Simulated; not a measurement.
Q: Species: Db. Configuration: [Rn] 5f13 6d4 7s1 7p1 (not the ground configuration). All-electron calculation, scalar-relativistic Kohn-Sham, PBEsol, spin-polarised, spherical densities, point nucleus; open shells are filled with parallel spins first (spin-orbit coupling, left out, can overturn this in heavy ions). Program: a radial shooting solver on a logarithmic mesh with Libxc functionals. Some entries of the table are withheld. Estimate them.

| orbital | occ. | eigenvalue (hartree) | r(max) (bohr) |
|---|---|---|---|
| 1s up | 1 | -5965.654 | 0.006168 |
| 1s down | 1 | -5965.654 | 0.006168 |
| 2s up | 1 | -1177.645 | 0.03865 |
| 2s down | 1 | -1177.641 | 0.03865 |
| 2p up | 3 | -918.8714 | 0.03477 |
| 2p down | 3 | -918.8681 | 0.03477 |
| 3s up | 1 | -309.6624 | 0.1109 |
| 3s down | 1 | -309.6542 | 0.1109 |
| 3p up | 3 | -239.9969 | 0.1176 |
| 3p down | 3 | -239.9880 | 0.1176 |
| 3d up | 5 | -192.5998 | 0.09690 |
| 3d down | 5 | -192.5914 | 0.09690 |
| 4s up | 1 | -85.13296 | 0.2457 |
| 4s down | 1 | -85.12549 | 0.2457 |
| 4p up | 3 | -62.56573 | 0.2704 |
| 4p down | 3 | -62.55906 | 0.2704 |
| 4d up | 5 | -44.50663 | 0.2728 |
| 4d down | 5 | -44.49901 | 0.2728 |
| 4f up | 7 | -26.84482 | 0.2315 |
| 4f down | 7 | -26.83503 | 0.2315 |
| 5s up | 1 | -20.66097 | 0.4949 |
| 5s down | 1 | -20.63514 | 0.4948 |
| 5p up | 3 | -13.30873 | 0.5603 |
| 5p down | 3 | -13.27906 | 0.5602 |
| 5d up | 5 | -6.94892 | 0.6204 |
| 5d down | 5 | -6.91674 | 0.6203 |
| 6s up | 1 | -3.32340 | 1.014 |
| 6s down | 1 | -3.27252 | 1.012 |
| 6p up | 3 | (1) | 1.239 |
| 6p down | 3 | (2) | 1.232 |
| 5f up | 7 | -1.12119 | 0.7183 |
| 5f down | 6 | -1.07932 | 0.7175 |
| 7s up | 1 | -0.32607 | 2.513 |
| 6d up | 4 | -0.22713 | 1.758 |
| 6d down | 0 | -0.11287 | 1.718 |
| 7p up | 1 | -0.08712 | 3.663 |

A: 
(1) 6p up eigenvalue (hartree): -1.54004
(2) 6p down eigenvalue (hartree): -1.46363

The run behind this needed 0.4 s of wall time on one thread (processor not recorded).
